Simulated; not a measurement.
Computed with an electronic-structure code on PBE0-D4/def2-TZVP structures; ΔE is electronic, products minus reactants. CCSD(T)/CBS is the MP2 limit (def2-TZVPP, def2-QZVPP) plus CCSD(T) − MP2 in def2-TZVPP, frozen cores. DFT in def2-TZVPP. B3LYP here is the variant with VWN-RPA as its local correlation; programs differ in this. For Se outer-core shells are correlated without core-valence functions, which leaves a few kJ/mol of doubt a bond. Scalar relativity is left out up to krypton. One conformer a species, not always the lowest.

`C[SiH2][Se]C` + `BBC(C)=O` → `C[Se]C(C)=O` + `BB[SiH2]C`  (redistribution)

(1) Is it downhill or uphill in electronic energy at CCSD(T)/CBS, and by how much? (Best estimate.)

(2) What do these levels give: r2SCAN-D4, PBE0-D4, B3LYP-D4, ωB97X-V, ωB97M-V, PBE0, MP2/def2-TZVPP, CCSD(T)/def2-TZVPP, HF/def2-QZVPP, MP2/def2-QZVPP, SCS-MP2/def2-QZVPP, HF/CBS(def2)? (An estimate is asked.)

Largest T1 diagnostic among the species: 0.019.

Results:

(1) Computed: Uphill: ΔE = +0.77 eV.

(2) The calculation gave: r2SCAN-D4 0.67, PBE0-D4 0.70, B3LYP-D4 0.72, ωB97X-V 0.75, ωB97M-V 0.78, PBE0 0.70, MP2/def2-TZVPP 0.76, CCSD(T)/def2-TZVPP 0.73, HF/def2-QZVPP 0.94, MP2/def2-QZVPP 0.78, SCS-MP2/def2-QZVPP 0.80, HF/CBS(def2) 0.94 eV.

From PBE to PBE0 (25 % exact exchange), in def2-TZVPP and without D4, ΔE moves by +0.06 eV. In def2-TZVPP, CCSD(T) changes the Hartree–Fock value by −0.21 eV (the triples alone add −0.04 eV) and MP2 changes it by −0.18 eV.

Wall times of runs on species here (11 to 12 atoms): PBE0-D4/def2-TZVPP single point (4 runs), 2.2 to 4.3 s each; wB97X-V/def2-TZVPP single point (4 runs), 5.5 to 13 s each; MP2/def2-QZVPP single point (4 runs), 21 to 37 s each; CCSD(T)/def2-TZVPP single point (4 runs), 56 s to 13 min each. They ran on 2 to 4 threads of Arm Neoverse V1 or Arm Neoverse V2 (where recorded). Some hosts were shared, so the times are rough. The program was a development build.
